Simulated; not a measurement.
`S[PH][GaH2]` + H₂ → `[PH2][GaH2]` + H₂S at 400 K and 1 bar (hydrogenolysis of a P–S bond).

Program: an electronic-structure code. Geometries: PBE0-D4/def2-TZVP. ΔE: electronic, gas phase. CCSD(T)/CBS adds triple-zeta CCSD(T) − MP2 to the extrapolated MP2 energy (def2 sets, frozen cores). This one scheme is used for every species. For Ga outer-core shells are correlated without core-valence functions, which leaves a few kJ/mol of doubt a bond. Scalar relativity is left out up to krypton. One conformer a species, not always the lowest. Close contacts that the SMILES don't draw, and that count in the energies: Ga···S 2.53 Å in `S[PH][GaH2]`.

```
      species  CCSD(T)/CBS energy (Eh)  H − E (kJ/mol)  S (J/(mol·K))
`S[PH][GaH2]`              -2665.06354           115.4          348.5
           H₂                 -1.17544            38.0          139.0
`[PH2][GaH2]`              -2267.26620           102.4          311.8
          H₂S               -398.97279            53.4          215.9
```

H − E and S are ideal-gas, rigid-rotor, harmonic terms from PBE0-D4/def2-TZVP, for one conformer and one mirror image of each species. For small species the MP2-based limit differs from directly extrapolated CCSD(T) by up to some mEh (0.8 for H₂); such offsets cancel only in part. 1 Eh = 2625.50 kJ/mol, R = 8.31446 J/(mol·K).

Question: By hand: ΔE, ΔH, ΔS and ΔG.

Answer: ΔE = (-2267.26620) + (-398.97279) − (-2665.06354) − (-1.17544) = -0.00001 Eh = 0.0 kJ/mol. Δ(H − E) = 102.4 + 53.4 − 115.4 − 38.0 = 2.4, so ΔH = 2.4 kJ/mol. ΔS = 311.8 + 215.9 − 348.5 − 139.0 = 40.2 J/(mol·K). ΔG = 2.4 − 400 × (40.2)/1000 = -13.7 kJ/mol.

Question: By hand: the equilibrium constant, and the temperature at which ΔG would vanish if ΔH and ΔS stayed fixed.

Answer: log₁₀ K = −ΔG/(RT ln 10) = 1.8. ΔG = 0 at ΔH/ΔS = 60 K, though so small a ΔH makes that figure unsure.

TΔS isn't small against ΔH here. A doubt of 5 kJ/mol in ΔE shifts log₁₀ K by 0.7 here. Other conformers and mirror images would add mixing entropy, several J/(mol·K) or more a flexible species. These are equilibria of isolated gas molecules and say nothing of rates. Largest T1 diagnostic: 0.014 (customary marks: 0.02 for closed shells, 0.045 for open ones).

Wall-clock times of runs on species here (2 to 7 atoms): PBE0-D4/def2-TZVP relaxation (4 runs), 0.15 to 29 s each; PBE0-D4/def2-TZVP vibrational analysis (4 runs), 0.15 to 67 s each. They ran on 2 threads of AMD EPYC 9R45 or Arm Neoverse N1 (where recorded). Some hosts were shared, and the program was a development build.
